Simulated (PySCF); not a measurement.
Several molecules and their computed UV-vis stick spectra, shuffled. Method: TDDFT PBE0/def2-SVPD, vertical, gas phase, core orbitals frozen in the response (PySCF). Geometries: GFN2-xTB; one conformer of each isolated species. Triplets are in the Tamm–Dancoff approximation.

A. `O=S1(=O)CCC1`
B. `C[C@H](F)C1=CC1`
C. `CSC1=C(F)C1`
D. `C[C@@H]1C=C[C@H]1F`
E. `N([SiH3])[SiH2]P[SiH3]`

Lowest singlet levels (six at most, fewer where fewer were computed) with oscillator strengths:

1. 7.66 eV (f 0.039); 7.67 eV (f 0.012); 7.93 eV (f 0.006); 8.08 eV (f 0.008); 8.12 eV (f 0.000); 8.27 eV (f 0.035); T1 7.11 eV
2. 6.81 eV (f 0.080); 6.93 eV (f 0.019); 7.18 eV (f 0.073); 7.61 eV (f 0.024); 8.01 eV (f 0.033); 8.08 eV (f 0.002); T1 4.30 eV
3. 6.15 eV (f 0.099); 6.31 eV (f 0.025); 7.04 eV (f 0.003); 7.28 eV (f 0.001); 7.50 eV (f 0.020); 7.71 eV (f 0.003); T1 3.94 eV
4. 5.80 eV (f 0.004); 5.94 eV (f 0.049); 6.29 eV (f 0.018); 6.43 eV (f 0.001); 6.45 eV (f 0.065); 6.53 eV (f 0.067); T1 5.34 eV
5. 5.10 eV (f 0.000); 5.32 eV (f 0.002); 6.03 eV (f 0.222); 6.30 eV (f 0.007); 6.54 eV (f 0.010); 6.80 eV (f 0.032); T1 4.04 eV

Problem. Match each spectrum to its molecule.

Solution. 1 = A, 2 = D, 3 = B, 4 = E, 5 = C.
- A: S1 at 7.66 eV, HOMO→LUMO (61%), HOMO→LUMO+1 (34%); Löwdin shares by element: HOMO oxygen 46%, carbon 32% or more (atoms not listed hold the other 21%); LUMO carbon 24% or more, sulfur 18%, hydrogen 12% or more (atoms not listed hold the other 46%); HOMO -8.49 and LUMO 0.26 eV; point group Cs, 1 of its 6 listed states under f = 0.0005.
- B: S1 at 6.15 eV, HOMO→LUMO (83%), HOMO-1→LUMO (13%); Löwdin shares by element: HOMO carbon 75% or more, hydrogen 8% or more (atoms not listed hold the other 17%); LUMO carbon 73% or more, hydrogen 7% or more (atoms not listed hold the other 19%); HOMO -7.33 and LUMO -0.32 eV.
- C: S1 at 5.10 eV, HOMO→LUMO (93%); Löwdin shares by element: HOMO carbon 44% or more, sulfur 36% (atoms not listed hold the other 20%); LUMO sulfur 54%, carbon 23% or more, hydrogen 6% or more (atoms not listed hold the other 17%); HOMO -6.22 and LUMO 0.22 eV; point group Cs, 1 of its 6 listed states under f = 0.0005.
- D: S1 at 6.81 eV, HOMO→LUMO (59%), HOMO-1→LUMO (35%); Löwdin shares by element: HOMO carbon 80% or more (atoms not listed hold the other 20%); LUMO carbon 71% or more, hydrogen 6% or more (atoms not listed hold the other 23%); HOMO -7.78 and LUMO -0.25 eV.
- E: S1 at 5.80 eV, HOMO-1→LUMO (78%), HOMO→LUMO (19%); Löwdin shares by element: HOMO phosphorus 59%, silicon 20% or more, hydrogen 6% or more; LUMO silicon 42%, phosphorus 14% (atoms not listed hold the other 44%); HOMO -7.34 and LUMO -0.37 eV.

Run times: 5 timed runs behind this (TDDFT PBE0/def2-SVPD; inputs of 11 to 15 atoms) took 28 to 32 s of wall time each (median 30 s), on one thread of Arm Neoverse N1 or Arm Neoverse V1 (where recorded). Some hosts were shared, so the times are rough.
